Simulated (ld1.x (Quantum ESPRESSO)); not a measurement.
## Cutoff test, americium, PAW

```json
{
  "Element": "Am",
  "Generator": "ld1.x (Quantum ESPRESSO) 7.5",
  "Type": "PAW",
  "Functional": "LDA (PZ)",
  "Relativity": "scalar-relativistic",
  "Frozen core": "[Rn]",
  "Valence charge": "9",
  "Reference configuration": "5f7 6d0 7s1 7p0 (charge +1)",
  "Partial waves": "7s (bound): rcut 3.25, rcutus 3.55 bohr; 7s channel at -0.25 Ry: rcut 3.25, rcutus 3.55 bohr; 7p (bound, empty): rcut 3.30, rcutus 4.40 bohr; 7p channel at 0.55 Ry: rcut 3.30, rcutus 4.40 bohr; 6d (bound, empty): rcut 3.20, rcutus 4.25 bohr; 6d channel at 4.15 Ry: rcut 3.20, rcutus 4.25 bohr; 5f (bound): rcut 1.65, rcutus 1.85 bohr; 5f channel at -0.35 Ry: rcut 1.65, rcutus 1.85 bohr",
  "Local potential": "all-electron potential smoothed inside 4.76 bohr (lloc = -1)",
  "Core correction": "Bessel-smoothed model core, default radius (core density twice the valence density)",
  "Augmentation charge": "BESSEL, radius 1.40 bohr"
}
```

The pseudo-atom Hamiltonian at the reference potential is diagonalised in spherical Bessel functions j_l(qr) that vanish at 20 bohr, with q² up to the cutoff. All-electron valence levels (Ry): 7s -0.6863, 7p -0.3835, 6d -0.5148, 5f -0.6640.

**Question.** How do the lowest levels (Ry) of each channel move with the cutoff, and are there ghosts?

**Answer.**

| cutoff (Ry) | s #1 | p #1 | d #1 | f #1 | f #2 | Σ f·Δε (mRy) |
| --- | --- | --- | --- | --- | --- | --- |
| 8 | -0.6863 | -0.3835 | -0.5147 | -0.0770 | 0.0121 | 4109.2 |
| 12 | -0.6863 | -0.3835 | -0.5148 | -0.0785 | 0.0090 | 4098.9 |
| 15 | -0.6863 | -0.3835 | -0.5148 | -0.0836 | -0.0025 | 4062.7 |
| 21 | -0.6863 | -0.3835 | -0.5148 | -0.3136 | -0.0676 | 2453.0 |
| 25 | -0.6863 | -0.3835 | -0.5148 | -0.5404 | -0.0713 | 864.9 |
| 35 | -0.6863 | -0.3835 | -0.5148 | -0.6599 | -0.0722 | 29.0 |
| 45 | -0.6863 | -0.3835 | -0.5148 | -0.6628 | -0.0723 | 8.2 |
| 50 | -0.6863 | -0.3835 | -0.5148 | -0.6631 | -0.0723 | 6.5 |
| 60 | -0.6863 | -0.3835 | -0.5148 | -0.6637 | -0.0723 | 1.8 |
| 70 | -0.6863 | -0.3835 | -0.5148 | -0.6639 | -0.0723 | 0.8 |
| 90 | -0.6863 | -0.3835 | -0.5148 | -0.6640 | -0.0723 | 0.3 |
| 400 | -0.6863 | -0.3835 | -0.5148 | -0.6640 | -0.0723 | 0.0 |

Result: no extra level below or beside the all-electron valence levels (s, p, d, f tested); 10 mRy is reached at 40 Ry and 1 mRy at 70 Ry.

Test run stopped at test 1 of 9 (negative rho).

The calculation behind this took 4.1 s on one thread (processor not recorded).
